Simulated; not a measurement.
`BB(C)CCl` → `BB(C)Cl` + `[CH2]` (triplet) at 700 K and 1 bar (formal loss of a carbene).

Gas-phase electronic energies from the program, PBE0-D4/def2-TZVP geometries. CCSD(T)/CBS is the MP2 limit (def2-TZVPP, def2-QZVPP) plus CCSD(T) − MP2 in def2-TZVPP, frozen cores. This one scheme is used for every species. Triplets are unrestricted, without spin–orbit coupling. Each species was taken in one conformer, which may not be the lowest.

```tsv
species	CCSD(T)/CBS energy (Eh)	H − E (kJ/mol)	S (J/(mol·K))
`BB(C)CCl`	-589.65408	316.5	488.3
`BB(C)Cl`	-550.43734	227.6	423.7
`[CH2]` (triplet)	-39.09499	70.4	226.8
```

H − E and S are ideal-gas, rigid-rotor, harmonic terms from PBE0-D4/def2-TZVP, for one conformer and one mirror image of each species, with the whole ground term of open shells counted as degenerate. 1 Eh = 2625.50 kJ/mol, R = 8.31446 J/(mol·K).

**Question.** By hand: ΔE, ΔH, ΔS and ΔG.

**Answer.** ΔE = (-550.43734) + (-39.09499) − (-589.65408) = 0.12175 Eh = 319.7 kJ/mol. Δ(H − E) = 227.6 + 70.4 − 316.5 = -18.5, so ΔH = 301.2 kJ/mol. ΔS = 423.7 + 226.8 − 488.3 = 162.2 J/(mol·K). ΔG = 301.2 − 700 × (162.2)/1000 = 187.7 kJ/mol.

**Question.** By hand: the equilibrium constant, and the temperature at which ΔG would vanish if ΔH and ΔS stayed fixed.

**Answer.** log₁₀ K = −ΔG/(RT ln 10) = -14.0. ΔG = 0 at ΔH/ΔS = 1857 K.

The number of gas molecules changes by +1, which sets the sign of ΔS. A doubt of 5 kJ/mol in ΔE shifts log₁₀ K by 0.4 here. Other conformers and mirror images would add mixing entropy, several J/(mol·K) or more a flexible species. A triplet takes part, so the spin changes. These are equilibria of isolated gas molecules and say nothing of rates. Largest T1 diagnostic: 0.011 (customary marks: 0.02 for closed shells, 0.045 for open ones).

Wall times of runs on species here (3 to 12 atoms): PBE0-D4/def2-TZVPP single point (3 runs), 0.5 to 3.6 s each; MP2/def2-QZVPP single point (2 runs), 22 to 27 s each; PBE0-D4/def2-TZVP relaxation (3 runs), 2.4 to 60 s each; PBE0-D4/def2-TZVP vibrational analysis (3 runs), 1.9 s to 3.1 min each. They ran on 2 to 4 threads of various AMD EPYC, Arm Neoverse and Intel Xeon processors. The hosts were shared with other jobs. The program was a development build.
